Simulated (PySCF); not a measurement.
Stepwise substitution at one centre (C SiH3-C2H5). Isolated molecules, 0 K electronic values unless said otherwise. One relaxed conformer stands for each flexible species; it need not be the lowest. Strings in code marks are SMILES.

Level of theory: PySCF with TPSSh-D3(BJ)/def2-TZVP // PBE0-D3(BJ)/def2-SVP. Delta-SCF ions had no search for a lower state. Excitations are Tamm–Dancoff values on a coarser integration grid. The basis has no diffuse functions, so Rydberg states are missing or too high.

| species | S1 excitation (TDA) (eV) | HOMO (eV) | vertical ionisation energy (Delta-SCF) (eV) | S1–T1 gap (TDA) (eV) | S1 oscillator strength |
|---|---|---|---|---|---|
| 0 of 4 SiH3 replaced by C2H5 (`[SiH3]C([SiH3])([SiH3])[SiH3]`) | (withheld) | -8.22 | (withheld) | – | 0.037 |
| 2 of 4 SiH3 replaced by C2H5 (`CCC([SiH3])([SiH3])CC` (C–C–C–Si torsion 56°, Si–C–C–C torsion 58°)) | 6.97 | -7.11 | 9.24 | 0.40 | 0.050 |
| 3 of 4 SiH3 replaced by C2H5 (`CCC([SiH3])(CC)CC`) | 7.56 | -7.12 | (withheld) | (withheld) | 0.008 |
| 4 of 4 SiH3 replaced by C2H5 (`CCC(CC)(CC)CC`) | 7.83 | -7.56 | 9.65 | 0.11 | 0.002 |

### Question
Complete the blanks.

### Answer

- 0 of 4 SiH3 replaced by C2H5 (`[SiH3]C([SiH3])([SiH3])[SiH3]`), S1 excitation (TDA) (eV): 7.20
- 0 of 4 SiH3 replaced by C2H5 (`[SiH3]C([SiH3])([SiH3])[SiH3]`), vertical ionisation energy (Delta-SCF) (eV): 10.24
- 3 of 4 SiH3 replaced by C2H5 (`CCC([SiH3])(CC)CC`), vertical ionisation energy (Delta-SCF) (eV): 9.30
- 3 of 4 SiH3 replaced by C2H5 (`CCC([SiH3])(CC)CC`), S1–T1 gap (TDA) (eV): 0.52
